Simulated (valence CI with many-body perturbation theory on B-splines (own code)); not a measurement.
Values are calculated unless marked as measured or tabulated.
Rn⁷²⁺: what the settings do

Method: configuration interaction combined with many-body perturbation theory (CI+MBPT): four valence electrons over a frozen Dirac-Fock core [Ne], radial functions for each j: 6 s, 6 p, 5 d, 3 f, 1 g, with the one-electron correlation potential Σ1 (screened to all orders), the two-electron term Σ2, the three-electron term Σ3, Breit, model QED; selected single and double excitations, second order for the rest, scaled by the run's own slope (own B-spline code, finite nucleus).

The last digits are not significant, and no measured levels were compared; by estimate large intervals hold to a few tenths of a per cent, small ones and those within an open d or f shell to about a per cent.

The reference run has the lowest level (3s^2 3p1/2^2) J=0 and an ionisation energy of 9609.58 eV. Its largest variational space holds 10000 state functions.

Levels are named by their leading jj configuration (3d3/2^4 stands for four electrons in 3d with j = 3/2), which in mixed levels can hold well under half, so a name can repeat and another be missing.

Changed runs:
A. scale of Σ1 1 → 0.9
B. scale of Σ2 1 → 0.8
C. logarithmic knot step 0.27 → 0.2; screening of Σ1 on → off
D. closed core [Ne] → [Ne] 3s1 (bad on purpose)

Excitation energies of the reference run in cm⁻¹, and shifts in cm⁻¹:

| Level | Reference | A | B | C |
| --- | --- | --- | --- | --- |
| (3s^2 3p1/2 3p3/2) J=1 | 5901060 | -234 | -337 | +14 |
| (3s^2 3p1/2 3p3/2) J=2 | 5988590 | -234 | -287 | +14 |
| (3s 3p1/2^2 3p3/2) J=2 | 7654970 | +22 | -179 | +6.7 |
| (3s 3p1/2^2 3p3/2) J=1 | 7902590 | +20 | +196 | +9.2 |
| (3s^2 3p1/2 3d3/2) J=2 | 8048830 | +6.8 | +104 | +20 |
| (3s^2 3p1/2 3d3/2) J=1 | 8511980 | +10 | +1320 | +17 |
| (3s^2 3p1/2 3d5/2) J=2 | 9559650 | -179 | +610 | +44 |
| (3s^2 3p1/2 3d5/2) J=3 | 9578280 | -182 | +421 | +45 |
| (3s 3p1/2^2 3d3/2) J=1 | 9846910 | +265 | +383 | +12 |
| (3s 3p1/2^2 3d3/2) J=2 | 9921660 | +264 | +441 | +12 |
| (3s 3p1/2^2 3d5/2) J=3 | 11311800 | +77 | +740 | +36 |
| (3s 3p1/2^2 3d5/2) J=2 | 11449900 | +78 | +794 | +36 |
| Ionisation energy (eV) | 9609.58 | -0.13 | -0.046 | +0.0089 |

Run D: It gave no result: the perturbation theory needs a core of closed shells. The program said: "the core must hold closed shells only".

Run times: 4 of the runs behind this took 14 to 15 s of wall time each, on one thread of Arm Neoverse V1. The hosts were shared with other jobs.
